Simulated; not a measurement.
`C[Si](C)(N)Cl` + H₂O → `C[Si](C)(O)Cl` + NH₃ at 400 K and 1 bar (formal hydrolysis of the Si–N bond).

Isolated molecules relaxed with PBE0-D4/def2-TZVP; ΔE leaves out vibrations. CCSD(T)/CBS adds triple-zeta CCSD(T) − MP2 to the extrapolated MP2 energy (def2 sets, frozen cores). This one scheme is used for every species. One conformer a species, not always the lowest.

```tsv
species	CCSD(T)/CBS energy (Eh)	H − E (kJ/mol)	S (J/(mol·K))
`C[Si](C)(N)Cl`	-884.60739	307.4	409.0
H₂O	-76.37941	69.8	198.6
`C[Si](C)(O)Cl`	-904.49412	273.9	403.7
NH₃	-56.50880	104.2	203.1
```

H − E and S are ideal-gas, rigid-rotor, harmonic terms from PBE0-D4/def2-TZVP, for one conformer and one mirror image of each species. 1 Eh = 2625.50 kJ/mol, R = 8.31446 J/(mol·K).

**Question.** By hand: ΔE, ΔH, ΔS and ΔG.

**Answer.** ΔE = (-904.49412) + (-56.50880) − (-884.60739) − (-76.37941) = -0.01612 Eh = -42.3 kJ/mol. Δ(H − E) = 273.9 + 104.2 − 307.4 − 69.8 = 0.9, so ΔH = -41.4 kJ/mol. ΔS = 403.7 + 203.1 − 409.0 − 198.6 = -0.8 J/(mol·K). ΔG = -41.4 − 400 × (-0.8)/1000 = -41.1 kJ/mol.

**Question.** By hand: the equilibrium constant, and the temperature at which ΔG would vanish if ΔH and ΔS stayed fixed.

**Answer.** log₁₀ K = −ΔG/(RT ln 10) = 5.4. ΔG = 0 at ΔH/ΔS = 51750 K, far beyond where these terms or the molecules hold.

The number of gas molecules stays the same, so ΔS is small and ΔH decides. A doubt of 5 kJ/mol in ΔE shifts log₁₀ K by 0.7 here. Other conformers and mirror images would add mixing entropy, several J/(mol·K) or more a flexible species. These are equilibria of isolated gas molecules and say nothing of rates. Largest T1 diagnostic: 0.010 (customary marks: 0.02 for closed shells, 0.045 for open ones).

Wall times of runs on species here (3 to 13 atoms): PBE0-D4/def2-TZVP relaxation (4 runs), 0.8 to 43 s each; PBE0-D4/def2-TZVP vibrational analysis (4 runs), 0.8 s to 4.1 min each. They ran on 2 to 4 threads of various AMD EPYC and Arm Neoverse processors (where recorded). Some hosts were shared with other jobs. The program was a development build.
